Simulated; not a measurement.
All-electron atom: Rf+ in [Rn] 5f14 6d1 7s1 6f1 (not the ground configuration).

Calculated with a radial shooting solver on a logarithmic mesh with Libxc functionals: scalar-relativistic Kohn-Sham, PBE, spin-polarised, spherical densities, point nucleus; open shells are filled with parallel spins first (spin-orbit coupling, left out, can overturn this in heavy ions).

Energy parts (eV):
| part | energy |
|---|---|
| total | -1048295.87 |
| kinetic | 1322757.69 |
| electron-nucleus | -2735507.15 |
| Hartree | 380592.22 |
| exchange-correlation | -16138.63 |

Orbitals (lengths in bohr, moments of r in powers of bohr; r(max) is where P^2 peaks):
orbital  occ.  eigenvalue (eV)    r(max)       <r^4>      <r^2>
1s up       1        -158330.1  0.006308   9.732e-08  0.0001797
1s down     1        -158330.1  0.006308   9.732e-08  0.0001797
2s up       1        -31123.37   0.03932  0.00001247   0.002643
2s down     1        -31123.35   0.03932  0.00001247   0.002643
2p up       3        -24421.59   0.03521  0.00001338   0.002577
2p down     3        -24421.56   0.03521  0.00001338   0.002577
3s up       1        -8163.047    0.1126   0.0004404    0.01705
3s down     1        -8163.040    0.1126   0.0004404    0.01705
3p up       3        -6355.321    0.1191   0.0005950    0.01950
3p down     3        -6355.315    0.1191   0.0005950    0.01950
3d up       5        -5101.553   0.09804   0.0004699    0.01646
3d down     5        -5101.540   0.09804   0.0004699    0.01646
4s up       1        -2234.309    0.2497    0.008409    0.07683
4s down     1        -2234.289    0.2497    0.008409    0.07683
4p up       3        -1648.421    0.2740     0.01275    0.09386
4p down     3        -1648.401    0.2740     0.01275    0.09386
4d up       5        -1170.509    0.2764     0.01556     0.1013
4d down     5        -1170.485    0.2764     0.01556     0.1013
4f up       7        -699.8960    0.2350     0.01512    0.09407
4f down     7        -699.8751    0.2350     0.01512    0.09407
5s up       1        -539.2967    0.5041      0.1313     0.3072
5s down     1        -539.2583    0.5041      0.1313     0.3072
5p up       3        -349.4959    0.5696      0.2311     0.4038
5p down     3        -349.4638    0.5696      0.2311     0.4038
5d up       5        -182.5662    0.6318      0.4318     0.5376
5d down     5        -182.5276    0.6318      0.4313     0.5374
5f up       7         -30.6509    0.7417       2.266      1.065
5f down     7         -30.4739    0.7412       2.165      1.050
6s up       1         -90.9302     1.044       3.008      1.448
6s down     1         -90.6537     1.043       2.965      1.439
6p up       3         -46.6341     1.282       8.466      2.375
6p down     3         -45.9771     1.278       8.169      2.338
6d up       1         -13.8711     1.852       63.82      6.124
6d down     0         -12.4742     1.817       57.09      5.846
6f up       1          -2.6204     7.371        7585      70.60
7s up       1         -16.4598     2.561       122.6      9.170
7s down     0         -14.7767     2.552       114.8      8.934
7p up       0          -9.1423     3.450       457.0      17.40
7d up       0          -4.0000     6.571        4322      54.96

The highest occupied level is 6f up at -2.620 eV. The configuration is held as typed, so some empty levels lie below it. The density falls to 0.001 e/bohr^3 at r = 4.31 bohr. Spin moment in Bohr magnetons: 3.

Time and hardware: the calculation behind this took 0.51 s (wall time) on one thread (processor not recorded).
